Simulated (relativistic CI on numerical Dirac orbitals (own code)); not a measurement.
# Line list: Electric-dipole lines, Ds LXIV

Computed by Dirac-Coulomb-Breit CI, KLI orbitals optimised for each configuration, a model potential for QED, unscaled Slater integrals (own radial code, finite nucleus).

Configuration list (outside the closed core [Ar] 3d10): 4s2 4p6 4d10 4f, 4s2 4p6 4d9 4f2, 4s2 4p5 4d10 4f2, 4s2 4p6 4d10 5s, 4s2 4p4 4d10 4f3, 4s2 4p6 4d10 5p, 4s 4p6 4d10 4f2, 4s2 4p6 4d9 4f 5s, 4s2 4p6 4d8 4f2 5s, 4s2 4p6 4d10 5d, 4s2 4p6 4d9 5s2, 4s2 4p6 4d9 4f 5p, 4s2 4p6 4d10 5f, 4p6 4d10 4f3, 4s2 4p6 4d9 5s 5p, 4s2 4p6 4d10 5g. Levels of other configurations are missing.

```csv
λ vac (Å),Lower,Upper,A (s⁻¹),gf,Branching (%)
21.414,4s2 4p6 4d10 4f 2F°_5/2 [1],4s2 4p6 4d9 4f2 2F_5/2 [89],1.62e+13,6.70e+00,99.9
21.519,4s2 4p6 4d10 4f 2F°_7/2 [2],4s2 4p6 4d9 4f2 2D_5/2 [106],1.33e+13,5.53e+00,100.0
21.539,4s2 4p6 4d10 4f 2F°_5/2 [1],4s2 4p6 4d9 4f2 2D_3/2 [86],1.31e+13,3.64e+00,100.0
21.630,4s2 4p6 4d10 4f 2F°_7/2 [2],4s2 4p6 4d9 4f2 2F_7/2 [105],1.51e+13,8.49e+00,99.9
21.641,4s2 4p6 4d10 4f 2F°_7/2 [2],4s2 4p6 4d9 4f2 2F_5/2 [104],1.11e+12,4.68e-01,99.9
21.877,4s2 4p6 4d10 4f 2F°_7/2 [2],4s2 4p6 4d9 4f2 2G_9/2 [100],5.95e+12,4.27e+00,100.0
21.920,4s2 4p6 4d10 4f 2F°_7/2 [2],4s2 4p6 4d9 4f2 2G_9/2 [99],4.22e+12,3.04e+00,100.0
22.329,4s2 4p6 4d10 4f 2F°_5/2 [1],4s2 4p6 4d9 4f2 4H_7/2 [72],1.06e+12,6.37e-01,94.3
22.517,4s2 4p6 4d10 4f 2F°_5/2 [1],4s2 4p6 4d9 4f2 2G_7/2 [71],5.87e+12,3.57e+00,100.0
23.536,4s2 4p6 4d10 4f 2F°_5/2 [1],4s2 4p6 4d9 4f2 4H_7/2 [68],7.92e+11,5.26e-01,100.0
24.956,4s2 4p6 4d9 4f2 4F_5/2 [3],4s2 4p5 4d10 4f2 4G°_7/2 [112],7.24e+11,5.41e-01,15.0
25.135,4s2 4p6 4d9 4f2 4I_15/2 [52],4s2 4p5 4d10 4f2 4H°_13/2 [147],2.48e+12,3.29e+00,50.9
25.137,4s2 4p6 4d9 4f2 2L_17/2 [23],4s2 4p5 4d10 4f2 2K°_15/2 [129],3.56e+12,5.39e+00,73.9
25.145,4s2 4p6 4d9 4f2 4H_9/2 [7],4s2 4p5 4d10 4f2 4H°_9/2 [115],1.19e+12,1.13e+00,24.4
25.147,4s2 4p6 4d9 4f2 2D_5/2 [8],4s2 4p5 4d10 4f2 2D°_5/2 [116],1.22e+12,6.94e-01,25.2
25.157,4s2 4p6 4d9 4f2 2K_15/2 [36],4s2 4p5 4d10 4f2 2I°_13/2 [140],2.49e+12,3.31e+00,50.6
25.180,4s2 4p6 4d9 4f2 4I_13/2 [25],4s2 4p5 4d10 4f2 4H°_11/2 [128],2.68e+12,3.06e+00,55.0
25.186,4s2 4p6 4d9 4f2 2K_13/2 [6],4s2 4p5 4d10 4f2 2I°_11/2 [113],3.66e+12,4.18e+00,75.5
25.192,4s2 4p6 4d9 4f2 4G_7/2 [5],4s2 4p5 4d10 4f2 4G°_7/2 [112],1.53e+12,1.16e+00,31.8
25.197,4s2 4p6 4d9 4f2 4K_17/2 [45],4s2 4p5 4d10 4f2 4I°_15/2 [144],3.53e+12,5.38e+00,73.4
25.202,4s2 4p6 4d9 4f2 4K_15/2 [16],4s2 4p5 4d10 4f2 4I°_13/2 [123],3.58e+12,4.78e+00,74.2
25.258,4s2 4p6 4d9 4f2 4I_11/2 [9],4s2 4p5 4d10 4f2 4H°_9/2 [115],2.67e+12,2.55e+00,54.8
25.264,4s2 4p6 4d9 4f2 4H_13/2 [21],4s2 4p5 4d10 4f2 4G°_11/2 [125],3.30e+12,3.79e+00,68.4
25.284,4s2 4p6 4d9 4f2 4F_5/2 [3],4s2 4p5 4d10 4f2 4G°_5/2 [111],1.55e+12,8.92e-01,32.6
25.294,4s2 4p6 4d9 4f2 4H_13/2 [49],4s2 4p5 4d10 4f2 4G°_11/2 [145],3.17e+12,3.65e+00,66.3
25.296,4s2 4p6 4d9 4f2 2H_11/2 [26],4s2 4p5 4d10 4f2 2H°_9/2 [127],1.77e+12,1.69e+00,36.7
25.306,4s2 4p6 4d9 4f2 4F_9/2 [17],4s2 4p5 4d10 4f2 4G°_7/2 [121],1.64e+12,1.26e+00,34.5
25.316,4s2 4p6 4d9 4f2 4F_3/2 [4],4s2 4p5 4d10 4f2 4G°_5/2 [111],1.74e+12,1.00e+00,36.6
25.333,4s2 4p6 4d9 4f2 4F_9/2 [37],4s2 4p5 4d10 4f2 4D°_7/2 [137],2.72e+12,2.09e+00,55.6
25.338,4s2 4p6 4d9 4f2 2D_5/2 [8],4s2 4p5 4d10 4f2 4D°_3/2 [114],1.93e+12,7.44e-01,40.4
25.341,4s2 4p6 4d9 4f2 2D_5/2 [14],4s2 4p5 4d10 4f2 2P°_3/2 [120],4.26e+12,1.64e+00,87.5
25.346,4s2 4p6 4d9 4f2 2H_9/2 [13],4s2 4p5 4d10 4f2 2G°_7/2 [118],3.33e+12,2.56e+00,68.2
25.399,4s2 4p6 4d9 4f2 4G_7/2 [10],4s2 4p5 4d10 4f2 2D°_5/2 [116],2.32e+12,1.35e+00,48.0
25.399,4s2 4p6 4d9 4f2 4H_11/2 [32],4s2 4p5 4d10 4f2 4G°_9/2 [130],2.09e+12,2.03e+00,43.0
25.430,4s2 4p6 4d9 4f2 4H_11/2 [19],4s2 4p5 4d10 4f2 4G°_9/2 [122],2.22e+12,2.15e+00,46.4
25.432,4s2 4p6 4d9 4f2 4H_9/2 [7],4s2 4p5 4d10 4f2 4G°_7/2 [112],1.98e+12,1.54e+00,41.2
25.444,4s2 4p6 4d9 4f2 4I_11/2 [9],4s2 4p5 4d10 4f2 2I°_11/2 [113],8.54e+11,9.95e-01,17.6
25.525,4s2 4p6 4d9 4f2 4G_7/2 [5],4s2 4p5 4d10 4f2 4G°_5/2 [111],1.08e+12,6.30e-01,22.6
26.825,4s2 4p6 4d10 4f 2F°_5/2 [1],4s2 4p6 4d9 4f2 2G_7/2 [47],2.72e+12,2.35e+00,100.0
26.861,4s2 4p6 4d10 4f 2F°_5/2 [1],4s2 4p6 4d9 4f2 2D_3/2 [46],2.16e+12,9.34e-01,100.0
26.903,4s2 4p6 4d10 4f 2F°_7/2 [2],4s2 4p6 4d9 4f2 2D_5/2 [64],1.18e+12,7.71e-01,99.8
27.064,4s2 4p6 4d10 4f 2F°_7/2 [2],4s2 4p6 4d9 4f2 2D_5/2 [63],8.03e+11,5.29e-01,99.9
27.194,4s2 4p6 4d10 4f 2F°_7/2 [2],4s2 4p6 4d9 4f2 4F_7/2 [62],1.98e+12,1.75e+00,98.6
27.427,4s2 4p6 4d10 4f 2F°_5/2 [1],4s2 4p6 4d9 4f2 4G_5/2 [44],1.57e+12,1.06e+00,99.9
27.566,4s2 4p6 4d10 4f 2F°_7/2 [2],4s2 4p6 4d9 4f2 2H_9/2 [61],1.19e+12,1.35e+00,100.0
```

Terms are leading LS components. Brackets give the number of a level in order of energy, since labels repeat. The list gives strong lines, with weight on those to low levels, without lines whose two gauges differ by over a factor of 2.5, among the lowest 200 of 1911 levels, so that lines to higher ones, which can be the strongest, are missing. Levels whose partners in the same complex of configurations lie outside the list can be far off, and so can their lines. Rates are taken at the computed energies, electric ones in the length gauge.

At this charge energies of transitions that change n are usually good to better than 1 %, and those within a shell (Δn = 0) to a few per cent.

LS names give the leading component of a level, which can be under half, so a name can repeat, a term be missing and a line seem to break the LS rules.

Timing: the calculation behind this took 2.8 s (wall time) on one thread (processor not recorded).
